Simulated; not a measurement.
Reactions of C₂H₅AlO₂, SMILES `C=[CH][Al]([OH])[OH]`.

Program: an electronic-structure code. Geometries: PBE0-D4/def2-TZVP. ΔE: electronic, gas phase. CBS: MP2 limit from def2 TZ/QZ plus the TZ coupled-cluster correction, frozen cores. This one scheme is used for every species. For Br outer-core shells are correlated without core-valence functions, which leaves a few kJ/mol of doubt a bond. Scalar relativity is left out up to krypton. Each species was taken in one conformer, which may not be the lowest.

**Question.** Order these by ΔE at CCSD(T)/CBS, lowest first. (Estimate.)
A. `C=[CH][Al]([OH])[OH]` + `C=COC` → `C=CCOC=C` + `[OH][AlH][OH]`
B. `C=[CH][Al]([OH])[OH]` + `CNC` → `C[N](C)[Al]([OH])[OH]` + `C=C`
C. `C=[CH][Al]([OH])[OH]` + HCl → `[OH][Al]([OH])[Cl]` + `C=C`
D. `C=[CH][Al]([OH])[OH]` + `Cl[SiH2]Br` → `C=C[SiH](Cl)Br` + `[OH][AlH][OH]`

**Answer.** C (-152.7 kJ/mol), B (-73.8 kJ/mol), D (-5.0 kJ/mol), A (+32.6 kJ/mol).

Largest T1 diagnostic: 0.013, for `C=[CH][Al]([OH])[OH]`.

Wall times of runs on species here: PBE0-D4/def2-TZVP vibrational analysis (10 runs), 1.5 s to 2.7 min each. They ran on 2 to 4 threads of various AMD EPYC, Arm Neoverse and Intel Xeon processors (where recorded). Some shared hosts; development build.
